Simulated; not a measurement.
The numbers below are computed, except where a source is named.
Correlation energies from several functionals, in hartree. Species: Sn4+ [Kr] 4d10; H 1s1. Code: a radial shooting solver on a logarithmic mesh with Libxc functionals. Model: non-relativistic Kohn-Sham, exchange-only PBE, spin-polarised, spherical densities, point nucleus. Every spin shell is full or empty, so the densities are truly spherical. Functionals are evaluated on that one density, not self-consistently.

functional	Sn4+	H
PW92	-4.5792	-0.021905
VWN5	-4.5995	-0.021864
Wigner	-2.4906	0
Chachiyo	-4.5212	-0.021933
PBE	-2.5455	-0.0056346
PBEsol	-2.8746	-0.0075831
LYP	-2.4021	0
P86	-2.8777	-0.0023198
OP (B88)	-2.3530	0
TPSS	-2.5473	0
revTPSS	-2.5738	0
SCAN	-2.5173	0
r2SCAN	-2.5309	0
Tao-Mo	-2.4605	0

Run times: of two timed runs behind this, the shorter took 0.09 s of wall time and the longer 0.27 s, on one thread (processor not recorded).
